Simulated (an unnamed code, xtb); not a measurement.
PBE-D3(BJ) against CCSD(T) for [CH2N]+, multiplicity 1. Each level is taken at its own relaxed geometries (xtb for GFN1-xTB; the unnamed code for the rest; where no basis is named, def2-TZVP; correlated levels with the program's default frozen cores; DFT functionals carry a dispersion term only where D3 is named; B3LYP without a tag has the VWN-RPA local term).

The structure compared is the lowest at CCSD(T) among those that both levels reach and that pass the checks made (modes over 15 cm⁻¹, clear bonding, no singlet with degenerate open orbitals and, where defined, T1 under 0.022 for singlets or 0.03 for open shells and <S²> within 0.1 of the pure value). Its geometry at CCSD(T):

```xyz
4

C      0.5520    -0.0349     0.0175
N     -0.5849     0.0373    -0.0186
H      1.6324    -0.1036     0.0519
H     -1.5995     0.1012    -0.0508
```
Charge +1, spin multiplicity 1.

```
quantity                               GFN1-xTB  B3LYP/6-31G*  HF/STO-3G     HF  PBE-D3(BJ)  PBE0-D3(BJ)    MP2  CCSD(T)  PBE-D3(BJ) − CCSD(T)
-------------------------------------  --------  ------------  ---------  -----  ----------  -----------  -----  -------  --------------------
mean C–H bond (Å)                         1.074         1.085      1.107  1.073       1.089        1.083  1.080    1.083                +0.006
mean N–C bond (Å)                         1.140         1.139      1.147  1.110       1.140        1.129  1.143    1.140                 0.000
mean N–H bond (Å)                         1.012         1.018      1.046  1.002       1.023        1.015  1.017    1.017                +0.006
highest mode (cm⁻¹)                        3468          3672       3942   3826        3550         3650   3611     3613                   -63
harmonic zero-point energy (kcal/mol)     16.67         17.56      19.52  18.89       16.92        17.58  17.20    17.19                 -0.27
```

The ab initio and DFT runs are restricted. Only some starts were tried; other isomers or loose complexes may lie lower. Modes are matched by rank, not by symmetry. 

CCSD(T) is a level with limits of its own, so these are differences from it and not errors. Differences are taken before rounding.
Bonds are judged by distance (1.2 times the sum of covalent radii, 1.32 for bridging hydrogen, 1.5 where pieces are held stiffly; atoms across a flat four-ring of two O, N, S or halogen bridges, and doubly bridged s-block atoms, are not joined).
